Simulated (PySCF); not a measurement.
# Gas-phase XPS of Ti(CH2SiH3)4, computed

Species: Ti(CH2SiH3)4, C₄H₂₀Si₄Ti (singlet state).
Bonds: Ti1–C2, Ti1–C9, Ti1–C16, Ti1–C23, C2–Si3, C9–Si10, C16–Si17, C23–Si24. Hydrogens: H4, H5 on C2; H6, H7, H8 on Si3; H11, H12 on C9; H13, H14, H15 on Si10; H18, H19 on C16; H20, H21, H22 on Si17; H25, H26 on C23; H27, H28, H29 on Si24.

The calculation used delta-SCF UKS SCAN, pcX-2 on the ionised atom (unc-x2c-TZVPall on a metal), pcseg-1 elsewhere, spin-free X2C (PySCF 2.14.0). Binding energies are ΔSCF values: E(core-ionised, relaxed orbitals) − E(ground state) at a fixed geometry, referred to the vacuum level.

**Question.** List the computed XPS lines with their assignment.

**Answer.** 
```
           atom(s)                      environment     level  binding energy (eV)  2p1/2 (eV)  count
Si3/Si10/Si17/Si24      silicon bonded to C and 3 H  Si 2p3/2               106.43      107.05      4
     C2/C9/C16/C23  carbon bonded to Si, Ti and 2 H      C 1s               289.06           –      4
Si3/Si10/Si17/Si24      silicon bonded to C and 3 H     Si 1s              1846.21           –      4
```

**Question.** Which effective nuclear charge Zeff reproduces each element's mean 1s value in the hydrogen-like formula E = 13.606 eV × Zeff²?

**Answer.** C (Z = 6): mean 289.1 eV, Zeff = 4.61, Z − Zeff = 1.39; Si (Z = 14): mean 1846.2 eV, Zeff = 11.65, Z − Zeff = 2.35. Means run over the listed sites, weighted by atom count.

**Question.** Give the binding energy of Si 1s of Si3/Si10/Si17/Si24 in hartree and in kJ/mol.

**Answer.** 1846.21 eV = 67.8470 Eh = 178132 kJ/mol.

One atom of each set of topologically equivalent atoms was ionised and stands for the set; in this conformer not all members are related by symmetry, and their own values weren't computed. Not every level is listed. Spin–orbit and ligand-field terms were added within each 2p shell after the spin-free SCF. 2p1/2 minus 2p3/2 (ligand field included): Si 0.62 eV. No level of titanium is listed. Isolated species at its PBE0-D3(BJ)/def2-SVP geometry, gas phase. Metal 2p energies of this one-determinant scheme are less reliable than its 1s energies.

On 2 threads, Intel Xeon Platinum 8259CL at 2.50 GHz (x86_64), no GPU, shared host, this took 8.9 min wall, 20 min CPU and 2.0 GiB of memory at its peak.
